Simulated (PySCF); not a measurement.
Isomers of C6H9NS. Theory: PBE0-D3(BJ)/def2-SVP geometry optimisation, gas phase (PySCF). Energies are electronic, without zero-point or thermal terms, for one conformer each. No frequencies were run at this level. Point groups hold within 0.08 Å.

Question: Rank from lowest to highest electronic energy at this level (kJ/mol).
A. `[CH3:1][CH:2]([CH3:3])[c:4]1[cH:5][s:6][cH:7][n:8]1` with C1–C2–C4–C5 -118°
B. `[CH3:1][C@@H:2]([SH:3])[C@@H:4]1[CH2:5][C@H:6]1[C:7]#[N:8]` with C1–C2–S3–H 61°, C1–C2–C4–C5 154°
C. `[CH:1]#[C:2][CH2:3][N:4]([CH3:5])[C:6]([CH3:7])=[S:8]` with C2–C3–N4–C5 58°, C3–N4–C6–C7 179°
D. `[CH3:1][S:2][c:3]1[cH:4][cH:5][cH:6][n:7]1[CH3:8]` with C1–S2–C3–C4 1°
E. `[CH3:1][C:2]#[C:3][CH2:4][N:5]([CH3:6])[CH:7]=[S:8]` with C3–C4–N5–C6 62°, C4–N5–C7–S8 -1°
F. `[CH2:1]=[CH:2][CH2:3][C@@H:4]([C:5]#[N:6])[S:7][CH3:8]` with C1–C2–C3–C4 117°, C2–C3–C4–C5 60°, C3–C4–S7–C8 -68°
G. `[CH3:1][C@@H:2]1[CH2:3][CH2:4][C@H:5]([C:6]#[N:7])[S:8]1` with C1–C2–C3–C4 -157°, C2–C3–C4–C5 50°, C3–C4–C5–C6 79°, C4–C5–S8–C2 19°
H. `[CH3:1][CH2:2][CH2:3][c:4]1[cH:5][n:6][cH:7][s:8]1` with C1–C2–C3–C4 -60°, C2–C3–C4–C5 118°
I. `[CH3:1][CH2:2][c:3]1[n:4][c:5]([CH3:6])[cH:7][s:8]1` with C1–C2–C3–N4 -111° (2-ethyl-4-methylthiazole)

Answer: I (0.0), A (19.1), H (24.6), G (51.9), D (55.0), B (138.3), F (168.3), E (219.3), C (244.0).

As drawn, the lowest has an aromatic ring, which the highest lacks; the highest has a C≡C bond and a C=S bond, which the lowest lacks. Neighbours about 10 kJ/mol apart or less (CC(C)c1cscn1 and CCCc1cncs1; C[C@@H]1CC[C@H](C#N)S1 and CSc1cccn1C) can change places with a better method, another conformer or zero-point energy.

```json
{"SMILES": "CCc1nc(C)cs1", "E (Eh)": "-686.20790", "E rel (kJ/mol)": "0.0", "dipole (D)": "0.72", "point group": "C1", "A, B, C (MHz)": "3298, 1235, 964.7"}
{"SMILES": "CC(C)c1cscn1", "E (Eh)": "-686.20064", "E rel (kJ/mol)": "19.1", "dipole (D)": "1.13", "point group": "Cs", "A, B, C (MHz)": "4022, 1059, 1023"}
{"SMILES": "CCCc1cncs1", "E (Eh)": "-686.19853", "E rel (kJ/mol)": "24.6", "dipole (D)": "2.04", "point group": "C1", "A, B, C (MHz)": "3310, 1190, 1073"}
{"SMILES": "C[C@@H]1CC[C@H](C#N)S1", "E (Eh)": "-686.18814", "E rel (kJ/mol)": "51.9", "dipole (D)": "4.34", "point group": "C1", "A, B, C (MHz)": "2625, 1321, 1241"}
{"SMILES": "CSc1cccn1C", "E (Eh)": "-686.18693", "E rel (kJ/mol)": "55.0", "dipole (D)": "0.91", "point group": "Cs", "A, B, C (MHz)": "3001, 1455, 992.5"}
{"SMILES": "C[C@@H](S)[C@@H]1C[C@H]1C#N", "E (Eh)": "-686.15521", "E rel (kJ/mol)": "138.3", "dipole (D)": "2.94", "point group": "C1", "A, B, C (MHz)": "3815, 849.7, 749.5"}
{"SMILES": "C=CC[C@@H](C#N)SC", "E (Eh)": "-686.14380", "E rel (kJ/mol)": "168.3", "dipole (D)": "3.07", "point group": "C1", "A, B, C (MHz)": "2488, 1068, 857.7"}
{"SMILES": "CC#CCN(C)C=S", "E (Eh)": "-686.12437", "E rel (kJ/mol)": "219.3", "dipole (D)": "4.83", "point group": "C1", "A, B, C (MHz)": "2932, 796.0, 678.5"}
{"SMILES": "C#CCN(C)C(C)=S", "E (Eh)": "-686.11497", "E rel (kJ/mol)": "244.0", "dipole (D)": "4.50", "point group": "C1", "A, B, C (MHz)": "2629, 1153, 880.9"}
```

Q: As an exercise, what shares would exp(−E/RT) give at 2000 K from these electronic energies alone (no entropy, no degeneracies)?

A: RT = 16.629 kJ/mol: CCc1nc(C)cs1 61.5 %, CC(C)c1cscn1 19.5 %, CCCc1cncs1 14.0 %, C[C@@H]1CC[C@H](C#N)S1 2.7 %, CSc1cccn1C 2.2 %, C[C@@H](S)[C@@H]1C[C@H]1C#N under 0.1 %, C=CC[C@@H](C#N)SC under 0.1 %, CC#CCN(C)C=S under 0.1 %, C#CCN(C)C(C)=S under 0.1 %.

Timing: 9 timed runs behind this (PBE0-D3(BJ)/def2-SVP geometry optimisation; inputs of 17 atoms) took 54 s to 4.6 min of wall time each (median 2.9 min), on one thread of Arm Neoverse V1 or Intel Xeon Platinum 8375C (where recorded). Some hosts were shared with other jobs.
